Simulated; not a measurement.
Reaction (formal exchange of groups at the Al–C bond): `B[CH]([AlH2])BN` + `C[SiH2]F` → `F[SiH2][CH2][AlH2]` + `BCBN`

Gas-phase electronic energies from the program, PBE0-D4/def2-TZVP geometries. CCSD(T)/CBS adds triple-zeta CCSD(T) − MP2 to the extrapolated MP2 energy (def2 sets, frozen cores). DFT in def2-TZVPP. Each species was taken in one conformer, which may not be the lowest.

```
             level  ΔE (kJ/mol)  difference from CCSD(T)/CBS
            PBE-D4         55.2                         12.2
           PBE0-D4         51.7                          8.7
           ωB97M-V         45.3                          2.3
            B2PLYP         38.9                         -4.1
               PBE         52.9                          9.9
              PBE0         49.7                          6.7
SCS-MP2/def2-TZVPP         38.9                         -4.1
SCS-MP2/def2-QZVPP         38.9                         -4.1
      HF/CBS(def2)         16.5                        -26.5
    CCSD/CBS(def2)         38.3                         -4.7
       CCSD(T)/CBS         43.0                            0
```

Largest T1 diagnostic among the species: 0.013.

In def2-TZVPP, CCSD(T) changes the Hartree–Fock value by +26.3 kJ/mol (the triples alone add +4.7 kJ/mol) and MP2 changes it by +28.6 kJ/mol. From PBE to PBE0 (25 % exact exchange), in def2-TZVPP and without D4, ΔE moves by −3.2 kJ/mol.

CCSD(T)/CBS has its own doubt, a few kJ/mol and more with outer-core shells, so smaller differences from it don't rank the levels.

Wall times of runs on species here (8 to 13 atoms): PBE-D4/def2-TZVPP single point (4 runs), 1.8 to 4.5 s each on 2 to 4 threads; B97M-V/def2-TZVPP single point (3 runs), 5 to 13 s each on 2 threads; PBE0-D4/def2-TZVP relaxation (4 runs), 10 to 85 s each on 2 to 4 threads; PBE0-D4/def2-TZVP vibrational analysis (3 runs), 59 s to 2.9 min each on 2 threads. They ran on various AMD EPYC and Arm Neoverse processors. The hosts were shared, and the program was a development build.
